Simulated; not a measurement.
Results of a calculation; reference values are marked as such.
Species: the calcium ion Ca4+. Configuration: [Ne] 3s2 3p4 (the NIST ground configuration). Code: a radial shooting solver on a logarithmic mesh with Libxc functionals. Model: scalar-relativistic Kohn-Sham, PBE, spin-unpolarised, spherical densities, point nucleus.

X-ray form factor f0, the Fourier transform of the density (f0(0) = 16):

sin(theta)/lambda (1/angstrom)  f0 (electrons)
0.05                                    15.816
0.1                                     15.289
0.15                                    14.489
0.2                                     13.515
0.25                                    12.469
0.3                                     11.439
0.4                                      9.652
0.5                                      8.348
0.6                                      7.444
0.8                                      6.213
1                                        5.173
1.25                                     3.976
1.5                                      3.019
2                                        1.905

Timing: the calculation behind this needed 0.07 s of wall time on one thread (processor not recorded).
